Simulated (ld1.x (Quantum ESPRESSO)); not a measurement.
**Transferability test, TM semilocal potential for Lr (Z = 103)**

lawrencium, norm-conserving Troullier–Martins (semilocal form), made with ld1.x (Quantum ESPRESSO) 7.5 (PBEsol, scalar-relativistic). Core [Rn] 5f14, reference 6d1 7s1.5 7p0.5. Waves: 7p (bound): rc 3.20 bohr; 6d (bound): rc 2.35 bohr; 7s (bound): rc 2.20 bohr. Local part: the s channel. Core correction: Bessel-smoothed model core inside 1.65 bohr.

Energies are relative to the spin-unpolarised reference configuration 6d1 7s1.5 7p0.5; without spin polarisation the order of configurations can differ from experiment.

| valence configuration | charge | ΔE all-electron (eV) | error AE − PS (meV) |
| --- | --- | --- | --- |
| 6d1 7s2 7p0 | 0 | -2.115 | -1.0 |
| 6d1 7s1 7p0 | +1 | 5.905 | -6.7 |
| 6d1 7s0 7p0 | +2 | 20.061 | -74 |
| 6d1 7s0 7p2 | 0 | 6.839 | -34 |
| 6d2 7s0 7p0 | +1 | 9.569 | -35 |
| 6d2 7s1 7p0 | 0 | 1.799 | -23 |

What are ΔE and the potential's error for 6d1.5 7s1.5 7p0?

ΔE = -0.162 eV all-electron; the error (AE − PS) is -9.9 meV.

Cost: the calculation behind this took 1.7 s of wall time on one thread (processor not recorded).
